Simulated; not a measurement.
`[SiH3]CO[SiH2]Cl` + `NC[SiH2]S` → `NC[SiH]([SiH3])S` + `CO[SiH2]Cl`  (formal exchange of groups at the Si–C bond)

Calculated with an electronic-structure code (gas phase, PBE0-D4/def2-TZVP geometries, no zero-point term in ΔE). CCSD(T)/CBS is the MP2 limit (def2-TZVPP, def2-QZVPP) plus CCSD(T) − MP2 in def2-TZVPP, frozen cores. DFT in def2-TZVPP. B3LYP here is the variant with VWN-RPA as its local correlation; programs differ in this. Each species was taken in one conformer, which may not be the lowest.

`[SiH3]CO[SiH2]Cl`:

Cartesian coordinates in Å:
```
Si 0.814 -0.781 -1.832
C 0.511 -0.388 -0.008
O -0.573 0.532 0.092
Si -1.246 0.968 1.511
Cl 0.127 1.920 2.708
H 1.949 -1.738 -1.923
H 1.151 0.463 -2.568
H -0.402 -1.396 -2.423
H 0.290 -1.312 0.543
H 1.416 0.042 0.439
H -1.702 -0.220 2.270
H -2.335 1.910 1.192
```

`NC[SiH2]S`:

Cartesian coordinates in Å:
```
N 0.352 1.466 -1.021
C 0.696 0.419 -0.067
Si -0.896 -0.382 0.533
S -0.527 -2.081 1.786
H 1.163 2.010 -1.286
H -0.038 1.074 -1.868
H 1.171 0.873 0.808
H 1.397 -0.346 -0.437
H -1.705 -0.774 -0.654
H -1.678 0.546 1.384
H 0.064 -2.805 0.822
```

`NC[SiH]([SiH3])S`:

Z-matrix (Å, degrees):
```
C
Si 1 1.884
N 1 1.453 2 110.1
H 1 1.097 2 106.5 3 -118.6
H 1 1.103 2 108.8 3 127.2
S 2 2.154 1 110.2 3 -53.3
Si 2 2.340 1 111.8 3 -174.6
H 2 1.486 1 110.4 3 60.3
H 3 1.013 1 110.6 2 56.3
H 3 1.012 1 111.6 2 176.3
H 6 1.344 2 94.8 1 -72.9
H 7 1.486 2 110.3 1 -173.5
H 7 1.489 2 111.6 1 -52.2
H 7 1.490 2 109.0 1 67.3
```

`CO[SiH2]Cl`:

Cartesian coordinates in Å:
```
C -0.034 0.200 -1.367
O -0.783 -0.065 -0.199
Si -0.159 -0.106 1.302
Cl 1.241 -1.602 1.478
H -0.733 0.326 -2.195
H 0.640 -0.631 -1.595
H 0.557 1.117 -1.265
H -1.277 -0.394 2.218
H 0.549 1.156 1.623
```

```tsv
level	ΔE (kcal/mol)
B3LYP-D4	-6.1
ωB97M-V	-4.5
r2SCAN	-6.7
MP2/def2-TZVPP	-4.9
CCSD/def2-TZVPP	-5.0
CCSD(T)/def2-TZVPP	-5.5
HF/def2-QZVPP	-2.6
MP2/CBS(def2)	-5.1
```

What does CCSD(T)/CBS give? (An estimate is asked.)

Computed: -5.6 kcal/mol. The listed levels differ from it by -0.5, 1.1, -1.1, 0.7, 0.6, 0.1, 3.0, 0.5 kcal/mol.

Largest T1 diagnostic among the species: 0.011.

The D4 term adds −1.2 kcal/mol with B3LYP and −0.7 kcal/mol with PBE0; it sums over pairs of atoms, weighted by their polarisabilities, and B3LYP, whose exchange is more repulsive, gets the larger term. In def2-TZVPP, CCSD(T) changes the Hartree–Fock value by −2.7 kcal/mol (the triples alone add −0.5 kcal/mol) and MP2 changes it by −2.1 kcal/mol.

CCSD(T)/CBS has its own doubt, a few kJ/mol and more with outer-core shells, so smaller differences from it don't rank the levels.

Wall times of runs on species here (9 to 14 atoms): PBE0-D4/def2-TZVPP single point (4 runs), 2.6 to 5.5 s each on 2 to 4 threads, plus one NVIDIA H100 GPU for one of the runs; B3LYP-D4/def2-TZVPP single point (4 runs), 3.9 to 8.5 s each on 2 to 4 threads, plus one NVIDIA H100 GPU for one of the runs; B97M-V/def2-TZVPP single point, 11 s on 2 threads; MP2/def2-QZVPP single point (4 runs), 6.5 to 34 s each on 2 to 4 threads, plus one NVIDIA H100 GPU for one of the runs; CCSD(T)/def2-TZVPP single point (4 runs), 7 s to 5.1 min each on 2 to 4 threads, plus one NVIDIA H100 GPU for one of the runs; PBE0-D4/def2-TZVP vibrational analysis, 2 min on 2 threads. They ran on AMD EPYC 7R13 or Arm Neoverse V1 (where recorded). Some hosts and some GPUs were shared, and the program was a development build.
